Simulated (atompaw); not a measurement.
Cutoff test, Cu (Z = 29), PAW (atompaw)

| Item | Value |
| --- | --- |
| Element | Cu |
| Generator | atompaw 4.2.0.5 |
| Type | PAW |
| Functional | LDA (PW92) |
| Relativity | scalar-relativistic |
| Frozen core | [Ar] |
| Valence charge | 11 |
| Reference configuration | 3d10 4s1 4p0 |
| Partial waves | 4s (bound): rc 3.00 bohr; 4s channel at 0.5 Ry: rc 3.00 bohr; 4p (bound, empty): rc 3.00 bohr; 4p channel at 1.5 Ry: rc 3.00 bohr; 3d (bound): rc 1.40 bohr; 3d channel at 3.85 Ry: rc 1.40 bohr |
| Local potential | bessel scheme, radius 2.05 bohr |
| Core correction | smooth core density matched at 2.65 bohr |
| Augmentation charge | sinc compensation charge, radius 3.00 bohr; PAW radius 3.00 bohr; waves and projectors: custom rrkj gramschmidtortho |

The pseudo-atom Hamiltonian at the reference potential is diagonalised in spherical Bessel functions j_l(qr) that vanish at 20 bohr, with q² up to the cutoff. All-electron valence levels (Ry): 4s -0.3571, 4p -0.0575, 3d -0.3913.

Task: How do the lowest levels (Ry) of each channel move with the cutoff, and are there ghosts?

Result:

```tsv
cutoff (Ry)	s #1	p #1	p #2	d #1	d #2	f #1	f #2	Σ f·Δε (mRy)
8	-0.3571	-0.0574	0.0548	0.0658	0.1554	0.1135	0.2435	4570.9
12	-0.3571	-0.0574	0.0548	0.0657	0.1550	0.1135	0.2435	4570.3
18	-0.3571	-0.0574	0.0548	0.0652	0.1513	0.1135	0.2435	4565.6
21	-0.3571	-0.0574	0.0548	0.0637	0.1344	0.1135	0.2435	4550.1
30	-0.3571	-0.0574	0.0548	-0.2247	0.0670	0.1135	0.2435	1666.4
40	-0.3571	-0.0574	0.0548	-0.3722	0.0667	0.1135	0.2435	191.1
50	-0.3571	-0.0574	0.0548	-0.3898	0.0667	0.1135	0.2435	15.4
60	-0.3571	-0.0574	0.0548	-0.3905	0.0666	0.1135	0.2435	8.4
70	-0.3571	-0.0574	0.0548	-0.3907	0.0666	0.1135	0.2435	6.3
90	-0.3571	-0.0574	0.0548	-0.3912	0.0666	0.1135	0.2435	1.0
110	-0.3571	-0.0574	0.0548	-0.3912	0.0666	0.1135	0.2435	0.8
400	-0.3571	-0.0574	0.0548	-0.3913	0.0666	0.1135	0.2435	0.0
```

Result: no extra level below or beside the all-electron valence levels (s, p, d, f tested); 10 mRy is reached at 55 Ry and 1 mRy at 90 Ry.

The atompaw run behind this took 6.7 s (wall time) on one thread (processor not recorded).
